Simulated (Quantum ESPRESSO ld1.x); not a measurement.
Input file for ld1.x (Quantum ESPRESSO 7.5):

```
 &input
    atom='U',
    iswitch=1,
    rel=1,
    lsd=1,
    dft='PZ',
    config='[Ne] 3s2 3p3 4s0 3d0',
    verbosity='high',
    prefix='ld1',
    max_out_wfc=37,
    file_charge='ld1.rho',
 /
```

Command: `OMP_NUM_THREADS=1 ld1.x < ld1.in > ld1.out`

Standard output:

```
     Program LD1 v.7.5 starts

     --------------------------- All-electron run ----------------------------

     scalar relativistic calculation

     atomic number is 92.00
     dft =PZ   lsd =1 sic =0 latt =0  beta=0.20 tr2=1.0E-14
     Exchange-correlation= PZ
                           (   1   1   0   0   0   0   0)
     mesh =2141 r(mesh) =  99.30654 a.u. xmin = -8.00 dx = 0.00800
     1 Ry =  13.60569312 eV, c = 137.03599908

     n l     nl                  e(Ry)          e(Ha)          e(eV)
     1 0     1S 1( 1.00)   -9056.341755449   -4528.170877724-123217.8067416
     2 0     2S 1( 1.00)   -2102.612042389   -1051.306021194 -28607.4942055
     2 1     2P 1( 3.00)   -1834.579944031    -917.289972016 -24960.7317281
     3 0     3S 1( 1.00)    -844.066101872    -422.033050936 -11484.1043576
     3 1     3P 1( 3.00)    -766.891828380    -383.445914190 -10434.0948755
     4 0     4S 1( 0.00)    -446.745299313    -223.372649656  -6078.2794466
     3 2     3D 1( 0.00)    -714.550768591    -357.275384295  -9721.9584782
     1 0     1S 2( 1.00)   -9055.129546079   -4527.564773039-123201.3137929
     2 0     2S 2( 1.00)   -2101.596049309   -1050.798024655 -28593.6709154
     2 1     2P 2( 3.00)   -1833.323083406    -916.661541703 -24943.6312681
     3 0     3S 2( 1.00)    -840.814491474    -420.407245737 -11439.8639444
     3 1     3P 2( 0.00)    -763.659816065    -381.829908032 -10390.1211077
     4 0     4S 2( 0.00)    -445.399185867    -222.699592933  -6059.9646401
     3 2     3D 2( 0.00)    -711.722338045    -355.861169023  -9683.4757202

     final scf error:  3.0E-16 reached in  15 iterations

     Etot =  -40325.278804 Ry,  -20162.639402 Ha, -548653.368507 eV
     Total magnetization:    3.00 Bohr mag.

     Ekin =   49784.269665 Ry,   24892.134833 Ha,  677349.495420 eV
     Encl =  -92860.170173 Ry,  -46430.085087 Ha,-1263426.978724 eV
     Eh   =    3153.541050 Ry,    1576.770525 Ha,   42906.111777 eV
     Exc  =    -402.919346 Ry,    -201.459673 Ha,   -5481.996980 eV

     normalization and overlap integrals

     s(1S/1S) =  1.000000  <r> =   0.0136  <r2> =    0.0003  r(max) =   0.0081
     s(1S/2S) = -0.054631
     s(1S/3S) = -0.025459
     s(1S/4S) = -0.015430
     s(2S/2S) =  1.000000  <r> =   0.0568  <r2> =    0.0038  r(max) =   0.0481
     s(2S/3S) = -0.016893
     s(2S/4S) = -0.009584
     s(2P/2P) =  1.000000  <r> =   0.0527  <r2> =    0.0034  r(max) =   0.0410
     s(2P/3P) = -0.012856
     s(3S/3S) =  1.000000  <r> =   0.1384  <r2> =    0.0219  r(max) =   0.1308
     s(3S/4S) = -0.007669
     s(3P/3P) =  1.000000  <r> =   0.1396  <r2> =    0.0226  r(max) =   0.1319
     s(4S/4S) =  1.000000  <r> =   0.2592  <r2> =    0.0758  r(max) =   0.2624
     s(3D/3D) =  1.000000  <r> =   0.1244  <r2> =    0.0178  r(max) =   0.1054
     s(1S/1S) =  1.000000  <r> =   0.0136  <r2> =    0.0003  r(max) =   0.0081
     s(1S/2S) = -0.054637
     s(1S/3S) = -0.025445
     s(1S/4S) = -0.015391
     s(2S/2S) =  1.000000  <r> =   0.0568  <r2> =    0.0038  r(max) =   0.0481
     s(2S/3S) = -0.016886
     s(2S/4S) = -0.009563
     s(2P/2P) =  1.000000  <r> =   0.0527  <r2> =    0.0034  r(max) =   0.0410
     s(2P/3P) = -0.012848
     s(3S/3S) =  1.000000  <r> =   0.1385  <r2> =    0.0219  r(max) =   0.1308
     s(3S/4S) = -0.007647
     s(3P/3P) =  1.000000  <r> =   0.1397  <r2> =    0.0226  r(max) =   0.1319
     s(4S/4S) =  1.000000  <r> =   0.2598  <r2> =    0.0761  r(max) =   0.2624
     s(3D/3D) =  1.000000  <r> =   0.1243  <r2> =    0.0178  r(max) =   0.1054

     ------------------------ End of All-electron run ------------------------
```

Run on one thread of a shared host, so times are rough (Intel(R) Xeon(R) Processor @ 2.60GHz): 0.58 s of CPU time, 0.6 s wall, 15 iterations on 2141 mesh points.
